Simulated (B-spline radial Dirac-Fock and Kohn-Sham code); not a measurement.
# How the binding energies of Bk⁷⁸⁺ add up

System: the Bk⁷⁸⁺ ion, configuration 1s2 2s2 2p6 3s2 3p6 3d1; nuclear rms radius 5.8153 fm (A = 247).

The run's input, task.json:

```json
{"items": [{
  "Z": 97,
  "q": 78,
  "cfg": [[1, 0, 2], [2, 0, 2], [2, 1, 6], [3, 0, 2], [3, 1, 6], [3, 2, 1]],
  "A": 247,
  "rrms": 5.8153,
  "do": ["binding"]
}]}
```

Run with: `python xray_run.py task.json out`

Level of theory: ΔSCF Dirac-Fock with Breit, self-energy and vacuum polarisation, finite nucleus, configuration average; an atomic code on a B-spline grid. Electron correlation is not included. Energies are counted from the vacuum level.

All terms are in eV, carry their sign (relaxation lowers the binding energy) and add up to the binding energy; ⟨r⟩ is the mean radius of the orbital in the initial state.

```tsv
subshell	−ε (Koopmans)	relaxation	Gaunt	retardation	self-energy	vacuum polarisation	binding energy	⟨r⟩ (bohr)
K	139482.9	-45.20	-642.79	62.74	-425.67	115.14	138547.1	0.013
L1	32181.6	-10.81	-80.07	6.14	-73.62	19.34	32042.6	0.052
L2	31350.8	-14.74	-128.95	9.76	-8.96	2.83	31210.7	0.041
L3	26274.7	-10.38	-77.08	18.28	-7.36	-0.48	26197.7	0.052
M1	12548.3	-1.42	-19.92	2.04	-19.39	5.09	12514.7	0.129
M2	12207.3	-1.87	-31.79	2.75	-3.15	0.88	12174.2	0.120
M3	10862.8	-1.28	-19.67	5.40	-2.53	-0.13	10844.6	0.137
M4,5	10325.3	-1.70	-10.67	2.20	0.32	-0.15	10315.3	0.121
```

For the deepest level, K (1s), the Breit terms make up -0.419 % of the binding energy, QED -0.224 % and orbital relaxation -0.033 %.

Spin-orbit splittings: 2p 5013.0 eV, 3p 1329.6 eV.

Going to the tabulated ground configuration of the next ion removes an electron from M4,5 (3d), computed at 10315.3 eV. NIST lists 10480 ± 120 eV as the ionisation energy of this species (theoretical), +164.71 eV from the computed value. Where a p, d or f shell is open in either ion the computed value averages over both j values and all terms, while the table refers to the lowest levels; that difference holds spin-orbit splitting (largest in heavy or highly charged ions), term energies where several electrons share open shells, and correlation, and it can reach 10 % or more.
